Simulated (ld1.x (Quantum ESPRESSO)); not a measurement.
## PBE TM dataset for V, scalar-relativistic all-electron reference.

The input file (ld1.x (Quantum ESPRESSO) 7.5):

```
&input
   title='V', zed=23., rel=1, dft='PBE', iswitch=3,
   config='[Ar] 3d3 4s1.5 4p0',
   nld=3, rlderiv=3.50, eminld=-3.0, emaxld=5.0, deld=0.02
 /
 &inputp
   pseudotype=2, tm=.true., lloc=0,
   nlcc=.true.,
   file_pseudopw='V.UPF', file_wfcaegen='ae.wfc', file_wfcncgen='nc.wfc', file_beta='beta', file_chi='chi'
 /
3
4P  2  1   0.00   0.00  3.20  3.20  0.0
3D  3  2   3.00   0.00  1.35  1.35  0.0
4S  1  0   1.50   0.00  2.80  2.80  0.0
 &test
   configts(1)='3d3 4s1.5 4p0'
 /
```

Command:

```bash
ld1.x < V.in > V.out
```

Output (shortened: banner, matrices, multipoles, cross overlaps and the repeated all-electron block are left out):

```
Program LD1 v.7.5
     --------------------------- All-electron run ----------------------------

     V
     scalar relativistic calculation

     atomic number is 23.00
     dft =PBE   lsd =0 sic =0 latt =0  beta=0.20 tr2=1.0E-14
     Exchange-correlation= PBE
                           (   1   4   3   4   0   0   0)
     mesh =1181 r(mesh) = 100.93793 a.u. xmin = -7.00 dx = 0.01250
     1 Ry =  13.60569312 eV, c = 137.03599908

     n l     nl                  e(Ry)          e(Ha)          e(eV)
     1 0     1S 1( 2.00)      -394.5646      -197.2823     -5368.3244
     2 0     2S 1( 2.00)       -44.5562       -22.2781      -606.2181
     2 1     2P 1( 6.00)       -37.2449       -18.6224      -506.7426
     3 0     3S 1( 2.00)        -5.4281        -2.7140       -73.8524
     3 1     3P 1( 6.00)        -3.5033        -1.7516       -47.6647
     3 2     3D 1( 3.00)        -0.6417        -0.3209        -8.7311
     4 0     4S 1( 1.50)        -0.5661        -0.2831        -7.7027
     4 1     4P 1( 0.00)        -0.2955        -0.1477        -4.0202

     final scf error:  9.3E-15 reached in  26 iterations

     Etot =   -1897.785591 Ry,    -948.892795 Ha,  -25820.688362 eV

     Ekin =    1915.383476 Ry,     957.691738 Ha,   26060.119788 eV
     Encl =   -4511.164259 Ry,   -2255.582130 Ha,  -61377.516540 eV
     Eh   =     788.057836 Ry,     394.028918 Ha,   10722.073085 eV
     Exc  =     -90.062644 Ry,     -45.031322 Ha,   -1225.364696 eV

     normalization and overlap integrals

     s(1S/1S) =  1.000000  <r> =   0.0664  <r2> =    0.0059  r(max) =   0.0435
     s(2S/2S) =  1.000000  <r> =   0.3082  <r2> =    0.1123  r(max) =   0.2565
     s(2P/2P) =  1.000000  <r> =   0.2741  <r2> =    0.0926  r(max) =   0.2074
     s(3S/3S) =  1.000000  <r> =   0.9487  <r2> =    1.0386  r(max) =   0.8204
     s(3P/3P) =  1.000000  <r> =   1.0168  <r2> =    1.2189  r(max) =   0.8411
     s(3D/3D) =  1.000000  <r> =   1.4160  <r2> =    2.6776  r(max) =   0.8954
     s(4S/4S) =  1.000000  <r> =   3.1820  <r2> =   11.6095  r(max) =   2.6899
     s(4P/4P) =  1.000000  <r> =   4.1314  <r2> =   19.7746  r(max) =   3.3686

     ------------------------ End of All-electron run ------------------------

     --------------------- Generating NC pseudopotential ---------------------

      Generating local pot.: lloc=0, matching radius rcloc =   2.8000

      Computing core charge for nlcc:

       r > 1.49 : true rho core
       r < 1.49 : rho core = a sin(br)/r    a=   3.96  b=   1.78

      Integrated core pseudo-charge :   4.43

      Wfc   4P  rcut= 3.204  Using Troullier-Martins method

      Wfc   3D  rcut= 1.336  Using Troullier-Martins method

     ------------------- End of pseudopotential generation -------------------

     Computing logarithmic derivative in   3.51935
     Computing logarithmic derivative in   3.51935
     Computing the partial wave expansion
       no projector for channel:   0
     R is outside the sphere for l=    1 j= 0.00
     R is outside the sphere for l=    2 j= 0.00

     ---------------------- Testing the pseudopotential ----------------------

     V
     scalar relativistic calculation

     atomic number is 23.00   valence charge is  5.00
     dft =PBE   lsd =0 sic =0 latt =0  beta=0.20 tr2=1.0E-14
     mesh =1181 r(mesh) = 100.93793 xmin = -7.00 dx = 0.01250

     n l     nl             e AE (Ry)        e PS (Ry)    De AE-PS (Ry)
     3 2     3D   1( 3.00)       -0.64172       -0.64172       -0.00000
     1 0     4S   1( 1.50)       -0.56614       -0.56614        0.00000
     2 1     4P   1( 0.00)       -0.29548       -0.29548        0.00000

     eps = 8.7E-15  iter = 12

     Etot =   -1897.785591 Ry,    -948.892795 Ha,  -25820.688362 eV
     Etotps =   -16.574016 Ry,      -8.287008 Ha,    -225.500973 eV

     Ekin =      24.811652 Ry,      12.405826 Ha,     337.579720 eV
     Encl =     -14.804899 Ry,      -7.402450 Ha,    -201.430918 eV
     Ehrt =       9.684070 Ry,       4.842035 Ha,     131.758483 eV
     Ecxc =      -8.939052 Ry,      -4.469526 Ha,    -121.621998 eV
     (Ecc =      -4.533465 Ry,      -2.266732 Ha,     -61.680933 eV)
     Epseu=     -27.325786 Ry,     -13.662893 Ha,    -371.786260 eV

     ---------------------- End of pseudopotential test ----------------------
```

Generation and configuration tests took about 2.4 s on one core of a shared server CPU.

Transferability test of the new file with ld1.x, input:

```
&input
   title='V', zed=23., rel=1, dft='PBE', iswitch=2,
   config='[Ar] 3d3 4s1.5 4p0'
 /
 &test
   file_pseudo='V.UPF', nconf=8,
   configts(1)='3d3 4s1.5 4p0',
   configts(2)='3d3 4s2 4p0',
   configts(3)='3d3 4s1 4p0',
   configts(4)='3d3 4s0 4p0',
   configts(5)='3d2 4s0 4p0',
   configts(6)='3d1 4s0 4p0',
   configts(7)='3d2 4s2 4p1',
   configts(8)='3d3 4s1 4p1'
 /
```

```bash
ld1.x < V.test.in > V.test.out
```

Pseudopotential blocks of its output, shortened (energy terms left out; the distinct warnings before each block abridged to one line each):

```
     BEWARE! Errors in PS-KS equations
     ---------------------- Testing the pseudopotential ----------------------

     n l     nl             e AE (Ry)        e PS (Ry)    De AE-PS (Ry)
     3 2     3D   1( 3.00)       -0.64172       -0.64172       -0.00000
     1 0     4S   1( 1.50)       -0.56614       -0.56614        0.00000
     2 1     4P   1( 0.00)       -0.29548       -0.29548        0.00000

     eps = 5.5E-15  iter = 15

     Etot =   -1897.785591 Ry,    -948.892795 Ha,  -25820.688362 eV
     Etotps =   -16.574015 Ry,      -8.287008 Ha,    -225.500963 eV

     ---------------------- End of pseudopotential test ----------------------

          BEWARE! Errors in PS-KS equations
     ---------------------- Testing the pseudopotential ----------------------

     n l     nl             e AE (Ry)        e PS (Ry)    De AE-PS (Ry)
     3 2     3D   1( 3.00)       -0.37958       -0.38158        0.00199
     1 0     4S   1( 2.00)       -0.34559       -0.34535       -0.00024
     2 1     4P   1( 0.00)       -0.10613       -0.10603       -0.00010

     eps = 7.8E-15  iter =  9

     Etot =   -1898.012815 Ry,    -949.006408 Ha,  -25823.779905 eV
     Etotps =   -16.801191 Ry,      -8.400595 Ha,    -228.591848 eV
     dEtot_ae =      -0.227224 Ry
     dEtot_ps =      -0.227176 Ry,   Delta E=      -0.000048 Ry

     ---------------------- End of pseudopotential test ----------------------

          ---------------------- Testing the pseudopotential ----------------------

     n l     nl             e AE (Ry)        e PS (Ry)    De AE-PS (Ry)
     3 2     3D   1( 3.00)       -0.92848       -0.92672       -0.00176
     1 0     4S   1( 1.00)       -0.80115       -0.80174        0.00059
     2 1     4P   1( 0.00)       -0.50232       -0.50269        0.00037

     eps = 2.1E-15  iter =  7

     Etot =   -1897.444328 Ry,    -948.722164 Ha,  -25816.045246 eV
     Etotps =   -16.232599 Ry,      -8.116299 Ha,    -220.855758 eV
     dEtot_ae =       0.341263 Ry
     dEtot_ps =       0.341416 Ry,   Delta E=      -0.000154 Ry

     ---------------------- End of pseudopotential test ----------------------

          ---------------------- Testing the pseudopotential ----------------------

     n l     nl             e AE (Ry)        e PS (Ry)    De AE-PS (Ry)
     3 2     3D   1( 3.00)       -1.56677       -1.56542       -0.00135
     1 0     4S   1( 0.00)       -1.30829       -1.31260        0.00431
     2 1     4P   1( 0.00)       -0.95286       -0.95594        0.00308

     eps = 9.4E-17  iter =  7

     Etot =   -1896.393595 Ry,    -948.196797 Ha,  -25801.749288 eV
     Etotps =   -15.179755 Ry,      -7.589878 Ha,    -206.531092 eV
     dEtot_ae =       1.391996 Ry
     dEtot_ps =       1.394260 Ry,   Delta E=      -0.002264 Ry

     ---------------------- End of pseudopotential test ----------------------

          BEWARE! Errors in PS-KS equations
     Warning: n=3, l=2 expected 0 nodes, found 1
     ---------------------- Testing the pseudopotential ----------------------

     n l     nl             e AE (Ry)        e PS (Ry)    De AE-PS (Ry)
     3 2     3D   1( 2.00)       -2.71620       -2.79953        0.08333  !
     1 0     4S   1( 0.00)       -2.04038       -2.06168        0.02130  !
     2 1     4P   1( 0.00)       -1.60409       -1.60836        0.00426

     eps = 7.7E-15  iter =  7

     Etot =   -1894.269646 Ry,    -947.134823 Ha,  -25772.851498 eV
     Etotps =   -13.017198 Ry,      -6.508599 Ha,    -177.108006 eV
     dEtot_ae =       3.515945 Ry
     dEtot_ps =       3.556817 Ry,   Delta E=      -0.040872 Ry

     ---------------------- End of pseudopotential test ----------------------

          BEWARE! Errors in PS-KS equations
     ---------------------- Testing the pseudopotential ----------------------

     n l     nl             e AE (Ry)        e PS (Ry)    De AE-PS (Ry)
     3 2     3D   1( 1.00)       -4.05592       -4.22302        0.16710  !
     1 0     4S   1( 0.00)       -2.86898       -2.94101        0.07203  !
     2 1     4P   1( 0.00)       -2.35984       -2.37642        0.01658  !

     eps = 1.9E-15  iter =  7

     Etot =   -1890.898022 Ry,    -945.449011 Ha,  -25726.978210 eV
     Etotps =    -9.518019 Ry,      -4.759010 Ha,    -129.499248 eV
     dEtot_ae =       6.887569 Ry
     dEtot_ps =       7.055996 Ry,   Delta E=      -0.168427 Ry

     ---------------------- End of pseudopotential test ----------------------

          BEWARE! Errors in PS-KS equations
     ---------------------- Testing the pseudopotential ----------------------

     n l     nl             e AE (Ry)        e PS (Ry)    De AE-PS (Ry)
     3 2     3D   1( 2.00)       -0.78057       -0.85020        0.06963  !
     1 0     4S   1( 2.00)       -0.48216       -0.48245        0.00028
     2 1     4P   1( 1.00)       -0.19073       -0.18693       -0.00380

     eps = 9.9E-15  iter = 24

     Etot =   -1897.588153 Ry,    -948.794076 Ha,  -25818.002079 eV
     Etotps =   -16.342105 Ry,      -8.171052 Ha,    -222.345664 eV
     dEtot_ae =       0.197438 Ry
     dEtot_ps =       0.231910 Ry,   Delta E=      -0.034472 Ry

     ---------------------- End of pseudopotential test ----------------------

          ---------------------- Testing the pseudopotential ----------------------

     n l     nl             e AE (Ry)        e PS (Ry)    De AE-PS (Ry)
     3 2     3D   1( 3.00)       -0.47760       -0.48050        0.00290
     1 0     4S   1( 1.00)       -0.40662       -0.40675        0.00012
     2 1     4P   1( 1.00)       -0.15422       -0.15409       -0.00013

     eps = 3.9E-15  iter = 10

     Etot =   -1897.766798 Ry,    -948.883399 Ha,  -25820.432679 eV
     Etotps =   -16.555113 Ry,      -8.277557 Ha,    -225.243789 eV
     dEtot_ae =       0.018792 Ry
     dEtot_ps =       0.018902 Ry,   Delta E=      -0.000110 Ry

     ---------------------- End of pseudopotential test ----------------------
```
